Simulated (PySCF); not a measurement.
Unknown compound

The spectra below were simulated for a compound C6H15OPSi.

¹H NMR (400 MHz, computed): δ 6.97 (m, 1H), 4.05 (m, 1H), 2.36 (m, 2H), 1.83 (m, 2H), 1.17 (m, 2H), 1.02 (t, 3H), 0.65 (m, 2H), 0.52 (m, 2H).

¹³C{¹H} NMR (computed): δ 29.4 (CH2), 10.6 (CH3), 8.9 (CH2), 6.6 (CH2).

Computational details: geometry from GFN2-xTB, σ from GIAO-PBE0/pcSseg-1, in PySCF 2.14 (non-relativistic, averaged over atoms made equivalent by symmetry, fast rotation or ring inversion, in vacuum, single conformer).

δ = σ(ref) − σ, references computed at the same level: TMS for ¹H (σref 31.72), ¹³C (σref 186.93).

**Question.** Which of these isomers gave the spectra?
A. C[SiH](C)P1CCOCC1
B. CC[Si@H]1CC[P@H](=O)CC1
C. COC1CCP([SiH3])CC1
D. C[Si@H]1CC[P@@](C)(=O)CC1
E. C[Si]1(C)CC[PH](=O)CC1

**Answer.** B. 

4 carbon signals for 6 carbons: some carbons are equivalent by symmetry or fast rotation. Carbon types of the structure: 5 × CH2, 1 × CH3, leaving 2 H on heteroatoms. δC 29.4: sp3 CH2 bonded to P. δC 10.6: methyl carbon; aliphatic region, no heteroatom directly attached. δC 8.9, 6.6: sp3 CH2 bonded to Si; an electropositive neighbour leaves it electron-rich and shielded. δH 2.36, 1.83: hydrogen on an sp3 CH2 bonded to P. δH 1.17, 0.65, 0.52: hydrogen on an sp3 CH2 bonded to Si.

The others: C[Si@H]1CC[P@@](C)(=O)CC1 would give 7 signals for carbon-bound and other non-exchanging H, not 8; C[SiH](C)P1CCOCC1 would give 3 carbon signals, not 4; COC1CCP([SiH3])CC1 would give 7 signals for carbon-bound and other non-exchanging H, not 8; C[Si]1(C)CC[PH](=O)CC1 would give 7 signals for carbon-bound and other non-exchanging H, not 8.

Splittings by ³¹P in the carbon and heteronuclear signals aren't shown, as no couplings were computed. Shifts are as computed. Against solution values, carbons near 30 ppm lie about +3 ppm off and those near 130 ppm about +5 ppm. Of 1211 compounds with measured shifts, 218 miss one by over three times the rms of a fit or turn the order of signals round; such compounds aren't used in these exercises. No couplings were computed; multiplicities are counted from neighbouring protons, with m where these are inequivalent, close in shift, in a saturated or five-membered ring or joined by F or P, and br s for small geminal =CH2 splittings.

Run times: 5 timed runs behind this (PBE0/pcSseg-1 NMR shielding; inputs of 24 atoms) needed 52 s to 2.8 min of wall time each (median 63 s), on one thread of various Arm Neoverse and Intel Xeon processors (where recorded). Some hosts were shared, so the times are rough.
